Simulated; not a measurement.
A set of 12 reactions (group exchange), with CCSD(T)/CBS values in kJ/mol:

```tsv
reaction	ΔE
`C[SiH](O)O` + `CCl` → `O[SiH](O)CCl` + CH₄	1.7
`CCI` + `OC(O)F` → `CCC(O)(O)F` + HI	-21.5
`O[SiH](F)[TeH]` + SiH₄ → `O[SiH]([SiH3])[TeH]` + H–F	144.2
`B[SiH](F)OC` + `C#C` → `C#C[SiH](F)OC` + BH₃	-70.6
`BOCC` + `Sc1ccccc1` → `CCOBS` + `c1ccccc1`	-117.0
`ClB(Cl)[SiH2][GeH3]` + `[SiH3]Cl` → `Cl[SiH2][SiH2][GeH3]` + `ClBCl`	-15.4
`CO[SiH](Br)OC` + `C1=COCC1` → `CC1=CCCO1` + `CO[SiH](O)Br`	-84.2
`C=C=C[SiH2]C` + `[SnH4]` → `C[SiH2][SnH3]` + `C=C=C`	-13.8
`[MgH][SH]` + `CCO` → `[CH3][MgH]` + `OCS`	164.7
`N[SiH]1BO1` + BH₃ → `B[SiH]1BO1` + NH₃	65.8
`C[SiH2][B](N)[AlH2]` + `FC(F)F` → `C[SiH2]B(N)F` + `F[CH](F)[AlH2]`	-151.4
`BC=O` + `FC[CH](Cl)[GeH3]` → `O=C[BH][GeH3]` + `FCCCl`	-20.6
```

Program: an electronic-structure code. Geometries: PBE0-D4/def2-TZVP. ΔE: electronic, gas phase. CBS: MP2 limit from def2 TZ/QZ plus the TZ coupled-cluster correction, frozen cores. This one scheme is used for every species. Functionals use def2-TZVPP. B3LYP here is the variant with VWN-RPA as its local correlation; programs differ in this. Elements past krypton have def2 core potentials. For Br, Ge, I, Mg, Sn, Te outer-core shells are correlated without core-valence functions, which leaves a few kJ/mol of doubt a bond. Scalar relativity is left out up to krypton. One conformer a species, not always the lowest. Close contacts that the SMILES don't draw, and that count in the energies: Al···F 1.96 Å in `F[CH](F)[AlH2]`.

Problem. Give the mean, mean absolute and largest difference (level minus CCSD(T)/CBS, kJ/mol) for: PBE-D4, ωB97X-V, B2PLYP, r2SCAN, PBE0, B3LYP, HF/def2-TZVPP, MP2/def2-TZVPP, CCSD(T)/def2-TZVPP, HF/def2-QZVPP, MP2/def2-QZVPP, HF/CBS(def2), MP2/CBS(def2), CCSD/CBS(def2). (Estimate.)

Solution. Computed: 
```
             level  mean  mean absolute  largest
            PBE-D4  -3.4            8.2    -29.1
           ωB97X-V   1.9            3.9     -9.0
            B2PLYP   1.6            3.4     14.3
            r2SCAN  -1.5            3.8    -14.4
              PBE0  -1.1            6.2     16.7
             B3LYP   0.8            4.9     15.4
     HF/def2-TZVPP   7.7           12.3     37.4
    MP2/def2-TZVPP   2.4            5.0     11.2
CCSD(T)/def2-TZVPP   1.3            2.5      8.5
     HF/def2-QZVPP   7.9           12.3     39.7
    MP2/def2-QZVPP   1.7            5.0     11.7
      HF/CBS(def2)   7.9           12.3     40.0
     MP2/CBS(def2)   1.1            5.0     11.6
    CCSD/CBS(def2)   0.8            2.0      5.2
```

The largest T1 diagnostic in the set is 0.021, for `BC=O` (customary mark 0.02).

CCSD(T)/CBS is a level of theory with its own doubt, and the functionals carry their triple-zeta basis error, so these figures describe this set and don't rank the functionals.

Wall-clock times of runs on species here (2 to 14 atoms): PBE-D4/def2-TZVPP single point (47 runs), 0.2 to 4.8 s each on 2 to 4 threads, plus one NVIDIA H100 GPU for 4 of the runs; wB97X-V/def2-TZVPP single point (47 runs), 0.4 to 14 s each on 2 to 4 threads, plus one NVIDIA H100 GPU for 4 of the runs; MP2/def2-QZVPP single point (31 runs), 4.2 to 39 s each on 2 to 4 threads, plus one NVIDIA H100 GPU for 6 of the runs; PBE0-D4/def2-TZVP vibrational analysis (35 runs), 1.2 s to 4.5 min each on 2 to 4 threads, plus one NVIDIA H100 GPU for one of the runs. They ran on various AMD EPYC, Arm Neoverse and Intel Xeon processors (where recorded). Some hosts and some GPUs were shared with other jobs. The program was a development build.
